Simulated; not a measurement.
Input (CCSD(T)/aug-cc-pVDZ):

Input:
```yaml
crystal:
  periodic: [false, false, false]
  atoms:
    - {symbol: B, position_ang: [-0.91474652, -0.10148148, -0.02466265]}
    - {symbol: N, position_ang: [0.52235394, -0.06411667, 0.01039311]}
    - {symbol: H, position_ang: [-1.26973164, 1.09815991, 0.00322334]}
    - {symbol: H, position_ang: [1.12003754, 0.76684294, 0.04962353]}
    - {symbol: H, position_ang: [1.06694913, -0.90877879, -0.00228534]}
basis:
  gaussian:
    orbitals: aug-cc-pVDZ
total_charge: -1
magnetization: {spin_polarized: false}
correlation: {method: ccsd_t, electrons: outside_noble_gas}
output: {forces: true}
```

End of the output:

```
second order -7.91169851 eV of doubles, -0.00000000 eV of singles
coupled cluster: 0.18 GiB planned
cycle   1  -8.29387237 eV  change   -3.8e-1 eV  update   8.4e-2
cycle   2  -8.54466928 eV  change   -2.5e-1 eV  update   3.1e-2
cycle   3  -8.61747899 eV  change   -7.3e-2 eV  update   2.2e-2
cycle   4  -8.61893579 eV  change   -1.5e-3 eV  update   1.1e-2
cycle   5  -8.61431525 eV  change    4.6e-3 eV  update   8.8e-3
cycle   6  -8.61636824 eV  change   -2.1e-3 eV  update   5.6e-3
cycle   7  -8.61683473 eV  change   -4.7e-4 eV  update   2.9e-3
cycle   8  -8.61681914 eV  change    1.6e-5 eV  update   1.4e-3
cycle   9  -8.61741516 eV  change   -6.0e-4 eV  update   6.2e-4
cycle  10  -8.61735148 eV  change    6.4e-5 eV  update   3.1e-4
cycle  11  -8.61725589 eV  change    9.6e-5 eV  update   1.8e-4
cycle  12  -8.61731341 eV  change   -5.8e-5 eV  update   8.6e-5
cycle  13  -8.61732308 eV  change   -9.7e-6 eV  update   4.3e-5
cycle  14  -8.61735048 eV  change   -2.7e-5 eV  update   1.9e-5
cycle  15  -8.61736184 eV  change   -1.1e-5 eV  update   1.1e-5
cycle  16  -8.61736454 eV  change   -2.7e-6 eV  update   6.4e-6
cycle  17  -8.61736248 eV  change    2.1e-6 eV  update   3.2e-6
cycle  18  -8.61736163 eV  change    8.5e-7 eV  update   1.9e-6
cycle  19  -8.61736131 eV  change    3.1e-7 eV  update   9.0e-7
perturbative correction -0.32876638 eV, -0.0120819418 hartree
the calculation of the forces begins
Total energy: -2207.90913595 eV, -81.1391641715 hartree
Atom 0 at    -0.914747    -0.101481    -0.024663 Å, force    -0.184092     0.297436     0.004646 eV/Å
Atom 1 at     0.522354    -0.064117     0.010393 Å, force     0.316935    -0.281321    -0.001023 eV/Å
Atom 2 at    -1.269732     1.098160     0.003223 Å, force    -0.260016     0.014915    -0.005687 eV/Å
Atom 3 at     1.120038     0.766843     0.049624 Å, force    -0.032442     0.263082     0.007187 eV/Å
Atom 4 at     1.066949    -0.908779    -0.002285 Å, force     0.159616    -0.294113    -0.005123 eV/Å
Dipole moment:     1.322188     0.804325     0.055529 e Å
```
